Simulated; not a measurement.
`[NH2][AlH][C](=O)O[SiH3]` + NH₃ → `[NH2][AlH][NH2]` + `O=CO[SiH3]`  (ligand exchange at the Al–C bond)

Calculated with an electronic-structure code (gas phase, PBE0-D4/def2-TZVP geometries, no zero-point term in ΔE). CBS: MP2 limit from def2 TZ/QZ plus the TZ coupled-cluster correction, frozen cores. This one scheme is used for every species. Functionals use def2-TZVPP. Each species was taken in one conformer, which may not be the lowest.

`[NH2][AlH][C](=O)O[SiH3]`:

Z-matrix (Å, degrees):
```
Si
O 1 1.698
H 1 1.480 2 111.1
H 1 1.482 2 102.6 3 -117.6
H 1 1.480 2 111.1 3 124.7
C 2 1.354 1 116.6 3 -62.5
Al 6 2.011 2 115.0 1 -179.7
O 6 1.209 2 120.0 1 0.2
N 7 1.758 6 115.3 2 0.0
H 7 1.575 6 122.0 2 -180.0
H 9 1.008 7 123.3 6 -0.1
H 9 1.007 7 126.1 6 179.9
```

NH₃:

Z-matrix (Å, degrees):
```
N
H 1 1.013
H 1 1.013 2 107.1
H 1 1.013 2 107.1 3 -114.5
```

`[NH2][AlH][NH2]`:

Cartesian coordinates in Å:
```
N 0.902 0.120 1.268
Al -0.130 -0.584 0.015
N -0.780 0.427 -1.283
H 1.183 1.084 1.340
H 1.296 -0.411 2.027
H -0.473 -2.126 0.056
H -0.626 1.414 -1.406
H -1.371 0.075 -2.018
```

`O=CO[SiH3]`:

Z-matrix (Å, degrees):
```
Si
O 1 1.698
H 1 1.479 2 102.8
H 1 1.479 2 110.2 3 -118.2
H 1 1.479 2 110.2 3 118.2
C 2 1.330 1 117.6 3 180.0
O 6 1.198 2 124.3 1 0.0
H 6 1.099 2 111.4 1 -180.0
```

**Question.** Is it downhill or uphill in electronic energy at CCSD(T)/CBS, and by how much? (An estimate is asked.)

**Answer.** The program gave: Downhill: ΔE = -85.1 kJ/mol.

**Question.** What do these levels give: PBE-D4, PBE0-D4, ωB97M-V, PBE0, HF/def2-TZVPP, CCSD(T)/def2-TZVPP? (Best estimate.)

**Answer.** The program gave: PBE-D4 -74.2, PBE0-D4 -82.0, ωB97M-V -83.9, PBE0 -84.9, HF/def2-TZVPP -103.6, CCSD(T)/def2-TZVPP -84.5 kJ/mol.

Largest T1 diagnostic among the species: 0.016.

The D4 term adds +4.6 kJ/mol with B3LYP and +2.9 kJ/mol with PBE0; it sums over pairs of atoms, weighted by their polarisabilities, and B3LYP, whose exchange is more repulsive, gets the larger term. From PBE to PBE0 (25 % exact exchange), in def2-TZVPP and without D4, ΔE moves by −7.8 kJ/mol. In def2-TZVPP, CCSD(T) changes the Hartree–Fock value by +19.1 kJ/mol (the triples alone add +4.2 kJ/mol) and MP2 changes it by +14.8 kJ/mol.

B3LYP here is the variant with VWN-RPA as its local correlation; programs differ in this.

Wall times of runs on species here (4 to 12 atoms): PBE-D4/def2-TZVPP single point (4 runs), 1.1 to 3.5 s each; PBE0-D4/def2-TZVPP single point (4 runs), 0.46 to 4.6 s each; B97M-V/def2-TZVPP single point (3 runs), 1.2 to 8.5 s each; PBE0-D4/def2-TZVP relaxation (4 runs), 2.4 to 39 s each; CCSD(T)/def2-TZVPP single point (4 runs), 1.6 s to 6.2 min each; PBE0-D4/def2-TZVP vibrational analysis (3 runs), 7.5 to 78 s each. They ran on 2 to 4 threads of various AMD EPYC, Arm Neoverse and Intel Xeon processors. The hosts were shared, and the program was a development build.
